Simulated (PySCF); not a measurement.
C3H12FNSi2.
SMILES with atom numbers: `[CH3:1][NH:2][Si@@H:3]([F:4])[C@H:5]([CH3:6])[SiH3:7]` (hydrogens: H8, H9, H10 on C1; H11 on N2; H12 on Si3; H13 on C5; H14, H15, H16 on C6; H17, H18, H19 on Si7)

Geometry (GFN2-xTB, Å), atoms numbered from 1 in this order:
```
atom  x, y, z in Å
C1    -2.8800    0.5156   -0.5518
N2    -1.4801    0.5859   -0.1983
Si3   -0.6100   -0.7153    0.4908
F4    -0.9428   -1.9749   -0.4671
C5     1.2424   -0.3323    0.4281
C6     1.6216    0.7927    1.3925
Si7    1.8882    0.0177   -1.3332
H8    -3.0876    1.1871   -1.3867
H9    -3.1082   -0.5021   -0.8567
H10   -3.5366    0.7826    0.2830
H11   -1.1965    1.5257    0.0285
H12   -1.0561   -1.2038    1.7976
H13    1.7440   -1.2407    0.7763
H14    1.2952    0.5686    2.4076
H15    1.1619    1.7323    1.0925
H16    2.7004    0.9419    1.4116
H17    1.5911   -1.1013   -2.2238
H18    1.2989    1.2598   -1.8436
H19    3.3443    0.2001   -1.2549
```

Computed, not measured: TDDFT CAM-B3LYP/def2-SVPD, vertical, gas phase, core orbitals frozen in the response (PySCF 2.14.0, density-fitted response routines).

Ground-to-excited transition dipoles (e·a0, same axes as the geometry; the sign carries no meaning), for the states with f of 0.002 or more among the lowest 7:

```tsv
state	E (eV)	μx	μy	μz
S1	6.326	-0.047	-0.027	-0.128
S2	6.673	0.074	-0.190	0.267
S3	7.509	0.533	-0.239	-0.028
S4	7.616	-0.127	-0.037	0.017
S5	7.780	-0.120	-0.217	0.376
S6	7.862	0.078	0.204	-0.081
S7	8.069	0.179	0.158	-0.212
```

Task: What oscillator strength does each state have?

Result: f = (2/3) ΔE |μ|² with ΔE in hartree (27.2114 eV).

| state | \|μ\|² (au) | \|μ\| (D) | f |
| --- | --- | --- | --- |
| S1 | 0.019 | 0.35 | 0.003 |
| S2 | 0.113 | 0.85 | 0.018 |
| S3 | 0.341 | 1.49 | 0.063 |
| S4 | 0.018 | 0.34 | 0.003 |
| S5 | 0.203 | 1.15 | 0.039 |
| S6 | 0.054 | 0.59 | 0.010 |
| S7 | 0.102 | 0.81 | 0.020 |

Task: What angle do the transition dipoles of S5 and S7 make?

Result: |cos θ| = |μa·μb| / (|μa| |μb|) = 0.94, so θ ≈ 20° (taken between 0 and 90°, since the signs are arbitrary).

The run took 83 s wall (grids of density and orbitals included) on Arm Neoverse V1, one thread, shared host with 32 logical CPUs at a one-minute load of 49, and the process peaked at 1.2 GiB of memory.

One conformer stands for the species.

Without π bonds the low states may be Rydberg-like; a valence basis with one diffuse set may place them up to an eV too high.
